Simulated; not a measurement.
Calculated with an electronic-structure code (gas phase, PBE0-D4/def2-TZVP geometries, no zero-point term in ΔE). CCSD(T)/CBS is the MP2 limit (def2-TZVPP, def2-QZVPP) plus CCSD(T) − MP2 in def2-TZVPP, frozen cores. Functionals use def2-TZVPP. B3LYP here is the variant with VWN-RPA as its local correlation; programs differ in this. Each species was taken in one conformer, which may not be the lowest.

Consider the cleavage of the Si–Si bond: `C=C[SiH2][SiH2]S` + `N[SiH](Cl)Cl` → `C=C[SiH2]N[SiH](Cl)Cl` + `[SiH3]S`.

`C=C[SiH2][SiH2]S`:

Z-matrix (Å, degrees):
```
Si
C 1 1.863
Si 1 2.342 2 107.0
H 1 1.488 2 109.3 3 117.8
H 1 1.490 2 110.8 3 -121.2
C 2 1.331 1 123.4 3 -101.0
H 2 1.089 1 118.4 3 76.0
S 3 2.145 1 107.1 2 52.6
H 3 1.486 1 113.3 2 168.5
H 3 1.490 1 111.1 2 -69.7
H 6 1.086 2 121.8 1 -3.1
H 6 1.087 2 122.1 1 177.5
H 8 1.346 3 93.9 1 -40.3
```

`N[SiH](Cl)Cl`:

Z-matrix (Å, degrees):
```
Si
Cl 1 2.041
Cl 1 2.056 2 107.0
N 1 1.692 2 107.5 3 124.1
H 1 1.472 2 110.9 3 -115.5
H 4 1.007 1 120.6 2 -43.0
H 4 1.008 1 120.1 2 169.5
```

`C=C[SiH2]N[SiH](Cl)Cl`:

```xyz
14

C     0.550   -2.009   -0.342
C    -0.270   -1.416   -1.205
Si   -0.559    0.416   -1.253
N     0.315    1.255   -0.002
Si    0.043    1.354    1.670
Cl    1.589    0.516    2.729
Cl   -1.677    0.340    2.080
H     1.110   -1.442    0.397
H     0.697   -3.085   -0.331
H    -0.806   -2.039   -1.920
H    -0.065    0.981   -2.538
H    -2.012    0.698   -1.139
H     1.166    1.700   -0.320
H    -0.082    2.732    2.177
```

`[SiH3]S`:

Z-matrix (Å, degrees):
```
Si
S 1 2.137
H 1 1.485 2 111.6
H 1 1.485 2 111.6 3 -122.0
H 1 1.482 2 104.8 3 119.0
H 2 1.344 1 94.7 3 60.9
```

(1) Is it downhill or uphill in electronic energy at CCSD(T)/CBS, and by how much? (Best estimate.)

(2) What do these levels give: r2SCAN-D4, ωB97M-V, B2PLYP, B3LYP, MP2/def2-TZVPP, CCSD/def2-TZVPP? (Estimate.)

Largest T1 diagnostic among the species: 0.012.

Results:

(1) The calculation gave: Downhill: ΔE = -0.60 eV.

(2) The program gave: r2SCAN-D4 -0.52, ωB97M-V -0.64, B2PLYP -0.59, B3LYP -0.52, MP2/def2-TZVPP -0.68, CCSD/def2-TZVPP -0.64 eV.

In def2-TZVPP, CCSD(T) changes the Hartree–Fock value by +0.12 eV (the triples alone add +0.02 eV) and MP2 changes it by +0.06 eV. The D4 term adds −0.07 eV with B3LYP and −0.04 eV with PBE0; it sums over pairs of atoms, weighted by their polarisabilities, and B3LYP, whose exchange is more repulsive, gets the larger term.

Wall times of runs on species here (6 to 14 atoms): PBE0-D4/def2-TZVPP single point (4 runs), 2.4 to 5.5 s each on 2 to 4 threads, plus one NVIDIA H100 GPU for one of the runs; B97M-V/def2-TZVPP single point (2 runs), 4.8 to 6.5 s each on 2 threads; MP2/def2-QZVPP single point (4 runs), 5.5 to 53 s each on 2 to 4 threads, plus one NVIDIA H100 GPU for one of the runs; PBE0-D4/def2-TZVP vibrational analysis (2 runs), 28 to 90 s each on 2 threads. They ran on AMD EPYC 7R13 or Arm Neoverse V1 (where recorded). Some hosts and some GPUs were shared with other jobs. The program was a development build.
